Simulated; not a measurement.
A set of 12 reactions (ligand exchange), with CCSD(T)/CBS values in kJ/mol:

| reaction | ΔE |
| --- | --- |
| `N=[C](O)[GeH2][OH]` + `C[SiH](O)O` → `C[SiH](O)[O][GeH2][OH]` + `N=CO` | -83.1 |
| `[CH3][SnH]([CH3])[OH]` + `C=N` → `C=[N][SnH]([CH3])[OH]` + CH₄ | -21.2 |
| `[NH2][Nb]([F])([F])=[S]` + H–F → `[F][Nb]([F])([F])=[S]` + NH₃ | -55.7 |
| `Cl[SiH2][S][GeH3]` + `C=CCN` → `C=CCN[SiH2]Cl` + `[SH][GeH3]` | -7.8 |
| `[Cl][Sn]([Cl])([Cl])[I]` + NH₃ → `[NH2][Sn]([Cl])([Cl])[Cl]` + HI | 103.7 |
| `C[SiH](O)N[SiH2]O` + `N#CN` → `N#CN[SiH2]O` + `C[SiH](N)O` | 7.7 |
| `[O]=[Mo]([OH])([OH])([OH])[F]` + H–F → `[O]=[Mo]([OH])([OH])([F])[F]` + H₂O | -20.4 |
| `[CH3][Mo](=[NH])(=[NH])[Cl]` + H–F → `[NH]=[Mo](=[NH])([F])[Cl]` + CH₄ | -113.5 |
| `C[C](C)(C)[Ga]([F])[Cl]` + HBr → `[F][Ga]([Cl])[Br]` + `CC(C)C` | -119.6 |
| `[CH3][Al]([CH3])[AlH][Cl]` + CH₃NH₂ → `C[NH][AlH][Cl]` + `[CH3][AlH][CH3]` | -93.4 |
| `[AlH2][SiH2][SiH2]Cl` + `N[SiH2]CF` → `FC[SiH2][NH][AlH2]` + `[SiH3][SiH2]Cl` | -97.4 |
| `[Li][O][Li]` + HI → `[Li][I]` + `[Li][OH]` | -202.8 |

Program: an electronic-structure code. Geometries: PBE0-D4/def2-TZVP. ΔE: electronic, gas phase. CCSD(T)/CBS is the MP2 limit (def2-TZVPP, def2-QZVPP) plus CCSD(T) − MP2 in def2-TZVPP, frozen cores. This one scheme is used for every species. DFT in def2-TZVPP. B3LYP here is the variant with VWN-RPA as its local correlation; programs differ in this. def2 core potentials past Kr. For Br, Ga, Ge, I, Li, Mo, Nb, Sn outer-core shells are correlated without core-valence functions, which leaves a few kJ/mol of doubt a bond. Scalar relativity is left out up to krypton. One conformer a species, not always the lowest. Close contacts that the SMILES don't draw, and that count in the energies: Cl···Al 2.53 Å in `[AlH2][SiH2][SiH2]Cl`; Al···F 2.01 Å in `FC[SiH2][NH][AlH2]`.

(1) Give the mean, mean absolute and largest difference (level minus CCSD(T)/CBS, kJ/mol) for: r2SCAN-D4, ωB97X-V, ωB97M-V, r2SCAN, PBE0, B3LYP, MP2/def2-TZVPP, SCS-MP2/def2-TZVPP, HF/def2-QZVPP, MP2/def2-QZVPP, SCS-MP2/def2-QZVPP, HF/CBS(def2), MP2/CBS(def2), CCSD/CBS(def2). (Estimate.)

The largest T1 diagnostic in the set is 0.024, for `[O]=[Mo]([OH])([OH])([OH])[F]` (customary mark 0.02).

CCSD(T)/CBS is a level of theory with its own doubt, and the functionals carry their triple-zeta basis error, so these figures describe this set and don't rank the functionals.

Results:

(1) The program gave:
| level | mean | mean absolute | largest |
| --- | --- | --- | --- |
| r2SCAN-D4 | -6.0 | 7.7 | -27.8 |
| ωB97X-V | -6.1 | 7.0 | -22.8 |
| ωB97M-V | -4.9 | 6.4 | -16.3 |
| r2SCAN | -6.4 | 8.0 | -29.3 |
| PBE0 | -0.5 | 8.3 | 23.3 |
| B3LYP | -6.3 | 10.0 | -29.1 |
| MP2/def2-TZVPP | -1.1 | 4.2 | -11.2 |
| SCS-MP2/def2-TZVPP | -4.0 | 6.0 | 12.0 |
| HF/def2-QZVPP | -17.5 | 17.5 | -48.8 |
| MP2/def2-QZVPP | -0.3 | 3.7 | -11.7 |
| SCS-MP2/def2-QZVPP | -3.4 | 4.6 | -10.8 |
| HF/CBS(def2) | -17.6 | 17.6 | -48.8 |
| MP2/CBS(def2) | 0.6 | 4.1 | -11.4 |
| CCSD/CBS(def2) | -1.7 | 2.1 | -8.2 |

Wall times of runs on species here (2 to 16 atoms): PBE0-D4/def2-TZVPP single point (43 runs), 0.15 to 17 s each on 2 to 4 threads, plus one NVIDIA H100 GPU for 4 of the runs; CCSD(T)/def2-QZVPP single point (12 runs), 0.75 s to 9.2 min each on 2 to 4 threads; wB97X-V/def2-TZVPP single point (43 runs), 0.4 to 23 s each on 2 to 4 threads, plus one NVIDIA H100 GPU for 4 of the runs; wB97M-V/def2-TZVPP single point (43 runs), 0.55 to 32 s each on 2 to 4 threads, plus one NVIDIA H100 GPU for 4 of the runs; PBE0-D4/def2-TZVP relaxation (43 runs), 0.76 s to 3.9 min each on 2 to 4 threads, plus one NVIDIA H100 GPU for 6 of the runs; PBE0-D4/def2-TZVP vibrational analysis (34 runs), 0.8 s to 8.9 min each on 2 to 4 threads, plus one NVIDIA H100 GPU for one of the runs. They ran on various AMD EPYC, Arm Neoverse and Intel Xeon processors (where recorded). Some hosts and some GPUs were shared with other jobs. The program was a development build.
